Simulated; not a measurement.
`C=N[SiH2]NC` → `C=N[SiH2]N` + `[CH2]` (triplet)  (formal loss of a carbene)

Gas-phase electronic energies from the program, PBE0-D4/def2-TZVP geometries. CCSD(T)/CBS is the MP2 limit (def2-TZVPP, def2-QZVPP) plus CCSD(T) − MP2 in def2-TZVPP, frozen cores. This one scheme is used for every species. DFT in def2-TZVPP. B3LYP here is the variant with VWN-RPA as its local correlation; programs differ in this. Triplets are unrestricted, without spin–orbit coupling. Each species was taken in one conformer, which may not be the lowest.

```
             level  ΔE (kJ/mol)
           PBE0-D4        395.4
          B3LYP-D4        392.3
            B2PLYP        387.3
            r2SCAN        371.1
             B3LYP        381.5
SCS-MP2/def2-TZVPP        399.0
   CCSD/def2-TZVPP        374.6
      HF/CBS(def2)        252.5
```

Question: What does CCSD(T)/CBS give? (An estimate is asked.)

Answer: Computed: +395.3 kJ/mol. The listed levels differ from it by 0.1, -3.0, -8.0, -24.2, -13.8, 3.7, -20.7, -142.8 kJ/mol.

Largest T1 diagnostic among the species: 0.012.

In def2-TZVPP, CCSD(T) changes the Hartree–Fock value by +133.2 kJ/mol (the triples alone add +11.0 kJ/mol) and MP2 changes it by +143.8 kJ/mol. From PBE to PBE0 (25 % exact exchange), in def2-TZVPP and without D4, ΔE moves by −8.5 kJ/mol. The D4 term adds +10.9 kJ/mol with B3LYP and +6.0 kJ/mol with PBE0; it sums over pairs of atoms, weighted by their polarisabilities, and B3LYP, whose exchange is more repulsive, gets the larger term.

CCSD(T)/CBS has its own doubt, a few kJ/mol and more with outer-core shells, so smaller differences from it don't rank the levels.

Wall-clock times of runs on species here (3 to 13 atoms): PBE0-D4/def2-TZVPP single point (3 runs), 0.5 to 2.6 s each on 2 to 4 threads; CCSD(T)/def2-QZVPP single point, 5.5 s on 2 threads; PBE0-D4/def2-TZVP relaxation (3 runs), 2.4 to 37 s each on 2 to 4 threads; PBE0-D4/def2-TZVP vibrational analysis (2 runs), 1.9 s to 2.3 min each on 2 threads. They ran on various AMD EPYC, Arm Neoverse and Intel Xeon processors. The hosts were shared, and the program was a development build.
